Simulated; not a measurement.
Geometry optimisation, RKS B3LYP-D4/def2-SVP.

Input:

```yaml
crystal:
  periodic: [false, false, false]
  atoms:
    - { symbol: C, position_ang: [-0.8507, 0.7797, 0.1254] }
    - { symbol: O, position_ang: [0.4468, 0.5594, 0.3755] }
    - { symbol: Sb, position_ang: [0.9979, -0.9302, -0.8931] }
    - { symbol: F, position_ang: [-0.86607, -0.8585, -1.84978] }
    - { symbol: H, position_ang: [-1.2411, 1.6314, 0.7664] }
    - { symbol: H, position_ang: [-1.0348, 1.1767, -0.9383] }
    - { symbol: H, position_ang: [-1.492, -0.0733, 0.3197] }
    - { symbol: H, position_ang: [1.64262, 0.20061, -2.02894] }
basis:
  gaussian: { orbitals: def2-SVP }
hamiltonian:
  xc: b3lyp
  dispersion: d4
relax:
  f_tol: 0.015
  max_steps: 40
output:
  orbitals: {}
```

Launched with:

```bash
$ dft run input.yaml --threads 1 --pin off --max-ram 2048MiB --backend cpu --events-out ev --progress --plain --runs-dir out
```

Problem. Where does it end, and by what steps?

Solution. It converged. The force dipped under the threshold on the way, but the program's further checks kept it going. After 18 steps the energy has fallen by 0.827 eV; F4 moved furthest, 1.00 Å.

```json
{"step": "0", "energy less start (eV)": "0.0000", "largest force component (eV/Å)": "3.419", "accepted": "yes"}
{"step": "1", "energy less start (eV)": "-0.5576", "largest force component (eV/Å)": "1.221", "accepted": "yes"}
{"step": "2", "energy less start (eV)": "-0.6745", "largest force component (eV/Å)": "0.543", "accepted": "yes"}
{"step": "3", "energy less start (eV)": "-0.7186", "largest force component (eV/Å)": "0.192", "accepted": "yes"}
{"step": "4", "energy less start (eV)": "-0.7435", "largest force component (eV/Å)": "0.411", "accepted": "yes"}
{"step": "5", "energy less start (eV)": "-0.7604", "largest force component (eV/Å)": "0.473", "accepted": "yes"}
{"step": "6", "energy less start (eV)": "-0.7995", "largest force component (eV/Å)": "0.185", "accepted": "yes"}
{"step": "7", "energy less start (eV)": "-0.8077", "largest force component (eV/Å)": "0.095", "accepted": "yes"}
{"step": "8", "energy less start (eV)": "-0.8000", "largest force component (eV/Å)": "0.534", "accepted": "no"}
{"step": "9", "energy less start (eV)": "-0.8146", "largest force component (eV/Å)": "0.044", "accepted": "yes"}
{"step": "10", "energy less start (eV)": "-0.8182", "largest force component (eV/Å)": "0.173", "accepted": "yes"}
{"step": "11", "energy less start (eV)": "-0.8180", "largest force component (eV/Å)": "0.197", "accepted": "no"}
{"step": "12", "energy less start (eV)": "-0.8217", "largest force component (eV/Å)": "0.039", "accepted": "yes"}
{"step": "13", "energy less start (eV)": "-0.8240", "largest force component (eV/Å)": "0.082", "accepted": "yes"}
{"step": "14", "energy less start (eV)": "-0.8236", "largest force component (eV/Å)": "0.153", "accepted": "no"}
{"step": "15", "energy less start (eV)": "-0.8258", "largest force component (eV/Å)": "0.013", "accepted": "yes"}
{"step": "16", "energy less start (eV)": "-0.8263", "largest force component (eV/Å)": "0.060", "accepted": "yes"}
{"step": "17", "energy less start (eV)": "-0.8265", "largest force component (eV/Å)": "0.029", "accepted": "yes"}
{"step": "18", "energy less start (eV)": "-0.8267", "largest force component (eV/Å)": "0.005", "accepted": "yes"}
```

```xyz
8
Properties=species:S:1:pos:R:3
C -0.866 0.957 0.148
O 0.296 0.193 0.406
Sb 1.168 -0.846 -1.038
F -0.444 -1.752 -1.673
H -1.186 1.424 1.095
H -0.680 1.763 -0.589
H -1.695 0.334 -0.231
H 1.009 0.412 -2.241
```

Whether the end is a true minimum wasn't checked by a vibrational analysis.

Time of the run: 100 s on 1 thread of Intel(R) Xeon(R) Platinum 8488C (Sapphire Rapids), on a shared host, peak memory 0.21 GiB.
